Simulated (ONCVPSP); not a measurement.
# Scattering properties, ONCV potential for Pd

ONCVPSP 4.0.1 input, shortened (lines: element, Z, core and valence counts, functional; n l f; lmax; l rc ep ncon nbas qcut; lloc lpopt rc5 dvloc0; l nproj debl; icmod fcfact rcfact), PBE, fully relativistic:

```
  Pd 46.00    7    3        4      upf
    1    0    2.00
    2    0    2.00
    2    1    6.00
    3    0    2.00
    3    1    6.00
    3    2   10.00
    4    0    2.00
    4    1    6.00
    4    2    9.00
    5    0    1.00
    2
    0    2.50    0.00    4    8    3.00
    1    1.75    0.00    4    9    6.50
    2    1.65    0.00    4    8    9.00
    4    5    1.15    0.00
    0    2    2.50
    1    2    1.10
    2    2    2.80
    0    0.00    0.00
```

Open shells are filled in proportion to 2j + 1.

In the p channel the program set the typed energies aside and used -1.950, 0.250 Ha (j = l + 1/2; the other j can differ).

The phase is arctan(r·R′/R) of the radial function R(r), unwrapped; energies in Ha, scanned from -4 to 5 Ha. A pole is an energy at which the radial function vanishes at the test radius. The pseudo phase is shifted by a multiple of π to meet the all-electron one at the reference energy, and phase errors are pseudo minus all-electron; the curves can meet again beyond the range given. Levels narrower than the energy grid can be missing from the lists of poles.

```json
{"channel": "s", "radius (bohr)": "2.53", "reference energy (Ha)": "-0.16", "poles, all-electron": "-3.25, 1.10", "poles, pseudo": "1.10, 4.34", "unbroken range about the reference energy with phases within 0.05 rad": "-3.2 to 2.9", "phase error 1 Ha above the reference energy (rad)": "-0.001"}
{"channel": "p3/2", "radius (bohr)": "1.78", "reference energy (Ha)": "-1.95", "poles, all-electron": "-1.62", "poles, pseudo": "-1.62", "unbroken range about the reference energy with phases within 0.05 rad": "the whole range", "phase error 1 Ha above the reference energy (rad)": "-0.000"}
{"channel": "p1/2", "radius (bohr)": "1.78", "reference energy (Ha)": "-2.11", "poles, all-electron": "-1.83", "poles, pseudo": "-1.83", "unbroken range about the reference energy with phases within 0.05 rad": "the whole range", "phase error 1 Ha above the reference energy (rad)": "-0.000"}
{"channel": "d5/2", "radius (bohr)": "1.68", "reference energy (Ha)": "-0.24", "poles, all-electron": "0.77", "poles, pseudo": "0.77", "unbroken range about the reference energy with phases within 0.05 rad": "the whole range", "phase error 1 Ha above the reference energy (rad)": "+0.000"}
{"channel": "d3/2", "radius (bohr)": "1.68", "reference energy (Ha)": "-0.26", "poles, all-electron": "0.72", "poles, pseudo": "0.72", "unbroken range about the reference energy with phases within 0.05 rad": "the whole range", "phase error 1 Ha above the reference energy (rad)": "+0.000"}
```

Note: ghosts flagged at negative energy: s at -142.9 eV; GHOST(+) flagged for s at 122.6 eV. A true bound ghost makes a file unfit for plane-wave use.

Phases in the s channel:

```
E (Ha)  all-electron  pseudo
 -3.98         1.393  -1.745
 -3.50         1.370  -1.761
 -3.02        -1.770  -1.781
 -2.54        -1.805  -1.810
 -2.06        -1.849  -1.852
 -1.58        -1.920  -1.923
 -1.10        -2.070  -2.072
 -0.62        -2.554  -2.556
 -0.14        -3.945  -3.945
  0.34        -4.480  -4.481
  0.82        -4.651  -4.652
  1.30        -4.749  -4.750
  1.78        -4.840  -4.841
  2.26        -4.976  -4.976
  2.74        -5.378  -5.388
  3.22        -6.979  -7.079
  3.70        -7.542  -7.613
  4.18        -7.688  -7.790
  4.66        -7.758  -8.263
```

Time and hardware: the ONCVPSP run behind this took 5.6 s of wall time on one thread (processor not recorded).
